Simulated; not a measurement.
Calculated with an electronic-structure code (gas phase, PBE0-D4/def2-TZVP geometries, no zero-point term in ΔE). CCSD(T)/CBS adds triple-zeta CCSD(T) − MP2 to the extrapolated MP2 energy (def2 sets, frozen cores). This one scheme is used for every species. Functionals use def2-TZVPP. For Se outer-core shells are correlated without core-valence functions, which leaves a few kJ/mol of doubt a bond. Scalar relativity is left out up to krypton. One conformer a species, not always the lowest.

Reaction (β-hydride elimination): `CC[Se]BF` → `FB[SeH]` + ethylene

`CC[Se]BF`:

Cartesian coordinates in Å:
```
C 0.411 -0.859 -1.147
C 0.076 -0.940 0.325
Se 0.842 0.539 1.369
B -0.459 1.904 1.011
F -1.519 1.663 0.251
H 0.003 -1.728 -1.673
H 1.490 -0.841 -1.311
H -0.015 0.038 -1.599
H 0.484 -1.841 0.785
H -0.999 -0.927 0.500
H -0.313 2.990 1.488
```

`FB[SeH]`:

Z-matrix (Å, degrees):
```
B
F 1 1.320
Se 1 1.934 2 118.0
H 1 1.194 2 119.8 3 180.0
H 3 1.467 1 93.3 2 -180.0
```

`C=C`:

```xyz
6

C    -0.079   -0.292   -0.588
C     0.079    0.292    0.588
H    -0.956   -0.111   -1.201
H     0.661   -0.977   -0.988
H     0.956    0.111    1.201
H    -0.661    0.977    0.988
```

(1) Is it downhill or uphill in electronic energy at CCSD(T)/CBS, and by how much? (Best estimate.)

(2) What do these levels give: r2SCAN-D4, PBE0-D4, ωB97X-V, ωB97M-V, r2SCAN, PBE0, CCSD/def2-TZVPP, CCSD(T)/def2-TZVPP, HF/def2-QZVPP, MP2/def2-QZVPP, SCS-MP2/def2-QZVPP, HF/CBS(def2)? (Best estimate.)

Largest T1 diagnostic among the species: 0.012.

## Answers

(1) The program gave: Uphill: ΔE = +26.5 kcal/mol.

(2) Computed: r2SCAN-D4 28.3, PBE0-D4 30.2, ωB97X-V 28.7, ωB97M-V 26.7, r2SCAN 27.7, PBE0 28.1, CCSD/def2-TZVPP 25.4, CCSD(T)/def2-TZVPP 26.1, HF/def2-QZVPP 18.2, MP2/def2-QZVPP 29.7, SCS-MP2/def2-QZVPP 26.7, HF/CBS(def2) 18.2 kcal/mol.

The D4 term adds +3.9 kcal/mol with B3LYP and +2.1 kcal/mol with PBE0; it sums over pairs of atoms, weighted by their polarisabilities, and B3LYP, whose exchange is more repulsive, gets the larger term. In def2-TZVPP, CCSD(T) changes the Hartree–Fock value by +7.7 kcal/mol (the triples alone add +0.7 kcal/mol) and MP2 changes it by +11.2 kcal/mol.

B3LYP here is the variant with VWN-RPA as its local correlation; programs differ in this.

Wall-clock times of runs on species here (5 to 11 atoms): PBE0-D4/def2-TZVPP single point (3 runs), 0.5 to 3.6 s each on 2 to 4 threads; B97M-V/def2-TZVPP single point (2 runs), 1.6 to 5.5 s each on 2 threads; wB97M-V/def2-TZVPP single point (3 runs), 2 to 14 s each on 2 to 4 threads; CCSD(T)/def2-QZVPP single point, 7 s on one NVIDIA H100 GPU, with 2 threads; MP2/def2-QZVPP single point (2 runs), 8 to 30 s each on 2 to 4 threads; PBE0-D4/def2-TZVP vibrational analysis (2 runs), 12 to 41 s each on 2 threads. They ran on AMD EPYC 7R13 or Arm Neoverse V2 (where recorded). Some hosts and some GPUs were shared, so the times are rough. The program was a development build.
